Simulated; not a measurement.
CH$_{4}$AlClOSi, SMILES `[Cl][AlH][SiH]1CO1`. Charge 0, multiplicity 1.

Cartesian coordinates in Å:
```
Cl 2.391 1.306 1.424
Al 1.566 -0.606 1.181
Si -0.557 -0.634 -0.008
C -0.962 0.750 -1.131
O -1.510 0.739 0.207
H 2.382 -1.844 1.722
H -1.337 -1.891 -0.171
H -0.264 1.564 -1.313
H -1.710 0.615 -1.910
```

Problem. List the harmonic frequencies (cm⁻¹, unscaled) at PBE0-D4/def2-TZVP. (Estimate.)

Solution. Computed: 37, 61, 144, 203, 368, 425, 534, 579, 634, 664, 722, 750, 830, 1037, 1114, 1130, 1466, 1950, 2203, 3090, 3177.

Problem. Is this a minimum?

Solution. Yes, all 21 modes are real.

Problem. Give the ideal-gas thermochemistry at 298.15 K and 1 bar (rigid rotor, harmonic oscillator; point group C1, symmetry number 1).

Solution. Zero-point energy 126.3 kJ/mol; H(298) − E = 148.1 kJ/mol; entropy 368.4 J/(mol·K), of which translation 168.8, rotation 118.4, vibration 81.2; G(298) − E = 38.2 kJ/mol. Modes under 100 cm⁻¹ are hindered rotations or soft bends, so the harmonic entropy is rough.

Problem. And at 400, 500, 600, 800 and 1000 K?

Solution. 
| T (K) | H − E (kJ/mol) | S (J/mol/K) | G − E (kJ/mol) |
| --- | --- | --- | --- |
| 400 | 160.0 | 402.8 | -1.1 |
| 500 | 173.4 | 432.4 | -42.9 |
| 600 | 187.8 | 458.8 | -87.4 |
| 800 | 219.4 | 504.1 | -183.9 |
| 1000 | 253.4 | 541.9 | -288.6 |

Wall times of runs on this molecule (9 atoms): PBE0-D4/def2-TZVP relaxation, 59 s; PBE0-D4/def2-TZVP vibrational analysis, 2.6 min. They ran on 4 threads (processor not recorded). The program was a development build.
